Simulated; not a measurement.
Stretching the Be1–H2 bond and 1 like it together in BeH2 (SMILES [BeH2]) (multiplicity 1 held, fragments rigid). Energies count from the point at 1.330 Å.
Geometry at that point (charge 0, multiplicity 1):
```xyz
3

Be     0.00000     0.00000     0.00000
H      0.00000     0.00000    -1.33009
H      0.00000     0.00000     1.33009
```

R- and RO- levels are restricted; in cc, def2 and unpolarised 6-31G sets they are followed outwards from rest. Unrestricted levels (U-) break spin symmetry where that is lower. Full CI gives the lowest state of the spin. Curves can end on different states.

Cores are frozen in the correlated methods.

The values were computed with Gaussian orbitals.

The comparison value is 6.266 eV (FCI/cc-pVTZ). Full CI is exact for the correlated electrons in its own basis alone.

Order these levels by the size of their error in the energy at R = 4.256 Å, against full CI in the same basis, smallest first: U-CCSD(T)/cc-pVTZ, R-CCSD(T)/cc-pVTZ, R-HF/cc-pVTZ, U-MP2/cc-pVTZ, R-SCS-MP2/cc-pVTZ. Give each level's value less the comparison value.

U-CCSD(T)/cc-pVTZ (-0.005 eV), U-MP2/cc-pVTZ (0.134 eV), R-CCSD(T)/cc-pVTZ (-0.481 eV), R-SCS-MP2/cc-pVTZ (-1.690 eV), R-HF/cc-pVTZ (5.714 eV)

With both bonds stretched this far, R-CCSD(T) falls below full CI: this is a failure of coupled cluster on a closed-shell reference, not the true energy of breaking the bonds.

Doubts at one or more of the structures used: a spin-contaminated determinant (U-CCSD(T)/cc-pVTZ, U-MP2/cc-pVTZ); T1 above 0.05 (U-CCSD(T)/cc-pVTZ, R-CCSD(T)/cc-pVTZ); other coupled-cluster roots lie near (R-CCSD(T)/cc-pVTZ); a restricted determinant that unrestricted orbitals would lower (R-CCSD(T)/cc-pVTZ, R-HF/cc-pVTZ, R-SCS-MP2/cc-pVTZ).
